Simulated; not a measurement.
All-electron atom: the americium ion Am46+ in [Kr] 4d10 4f3. All-electron calculation, Dirac Kohn-Sham, LDA (Slater exchange, Perdew-Wang correlation), spin-unpolarised, spherical densities, point nucleus; open shells fill j = l - 1/2 first. Program: a radial shooting solver on a logarithmic mesh with Libxc functionals.

Spin-orbit splittings of the eigenvalues, e(l+1/2) - e(l-1/2), with zeta = 2 splitting/(2l+1) and mean radii in bohr:

| shell | occ. | splitting (eV) | zeta (eV) | <r> j=l-1/2 | <r> j=l+1/2 |
|---|---|---|---|---|---|
| 2p | 6 | 4495 | 2997 | 0.04333 | 0.05398 |
| 3p | 6 | 1058 | 705.1 | 0.1308 | 0.1494 |
| 3d | 10 | 211.0 | 84.41 | 0.1285 | 0.1339 |
| 4p | 6 | 322.5 | 215.0 | 0.2853 | 0.3156 |
| 4d | 10 | 62.95 | 25.18 | 0.3045 | 0.3128 |
| 4f | 3 | 19.02 | 5.435 | 0.2853 | 0.2890 |

Run time: the run behind this took 0.16 s of wall time on one thread (processor not recorded).
